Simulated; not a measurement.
Values are calculated unless marked as measured or tabulated.
All-electron atom: Lv in [Rn] 5f14 6d10 7s2 7p4 (a chosen configuration; the ground configuration is not known). Level of theory: Dirac Kohn-Sham, LDA (Slater exchange, Perdew-Zunger correlation), spin-unpolarised, spherical densities, finite nucleus; open shells are shared between the two j in proportion to 2j + 1; Fermi nuclear charge, rms radius 6.12 fm (estimated from 0.836 A^(1/3) + 0.57 fm) (a radial shooting solver on a logarithmic mesh with Libxc functionals).

Unscreened Slater integrals over Kohn-Sham orbitals (hartree). Large and small components are both included.

integral,value
"F0(7p3/2,7p3/2)",0.27104
"F2(7p3/2,7p3/2)",0.14460
"F0(7p3/2,7p1/2)",0.31112
"G2(7p3/2,7p1/2)",0.13022
"F0(7p3/2,7s1/2)",0.32442
"G1(7p3/2,7s1/2)",0.12554
"F0(7p3/2,6d5/2)",0.33851
"F2(7p3/2,6d5/2)",0.10463
"G1(7p3/2,6d5/2)",0.039282
"G3(7p3/2,6d5/2)",0.032610
"F0(7p1/2,7p1/2)",0.38579
"F0(7p1/2,7s1/2)",0.41615
"G1(7p1/2,7s1/2)",0.27878
"F0(7p1/2,6d5/2)",0.45371
"G3(7p1/2,6d5/2)",0.10418
"F0(7s1/2,7s1/2)",0.45675
"F0(7s1/2,6d5/2)",0.51267
"G2(7s1/2,6d5/2)",0.18056
"F0(6d5/2,6d5/2)",0.62021
"F2(6d5/2,6d5/2)",0.33254
"F4(6d5/2,6d5/2)",0.22494

The run behind this took 0.28 s of wall time on one thread (processor not recorded).
